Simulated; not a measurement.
An input meant for TcO3H (charge 0, singlet; atoms displaced at random, 0.15 Å in each coordinate).

```yaml
crystal:
  periodic: [false, false, false]
  atoms:
    - {symbol: Tc, position_ang: [0.205801, 0.031058, -0.068940]}
    - {symbol: O, position_ang: [-0.227894, -0.430300, 1.730084]}
    - {symbol: O, position_ang: [1.622495, 0.026185, -0.568368]}
    - {symbol: h, position_ang: [-0.646861, 1.403755, -0.325385]}
    - {symbol: H, position_ang: [-0.930465, -1.083883, -0.572908]}
basis:
  gaussian: {orbitals: STO-3G}
hamiltonian: {xc: {name: wB97}}
scf: {omitted_lower_state_checks: [starts]}
output: {forces: true}
```

```sh
$ dft run in.yaml --threads 4 --pin off --events-out ev --progress --plain --max-ram 3916MiB
```

(1) Predict how the program answers.

## Answers

(1) The program refused the input. An element symbol is wrong.
```
Error: YAML parse error: error: line 7 column 16: `h` is not an element symbol (H … Og, case-exact)
 --> <input>:7:16
5 |     - {symbol: O, position_ang: [-0.227894, -0.430300, 1.730084]}
6 |     - {symbol: O, position_ang: [1.622495, 0.026185, -0.568368]}
7 |     - {symbol: h, position_ang: [-0.646861, 1.403755, -0.325385]}
8 |     - {symbol: H, position_ang: [-0.930465, -1.083883, -0.572908]}
9 | basis:
```

The run behind this (5 atoms in its input) lasted 0.05 s of wall time on 4 threads of Arm Neoverse V1. The host was shared, so the time is rough. The program was a development build.
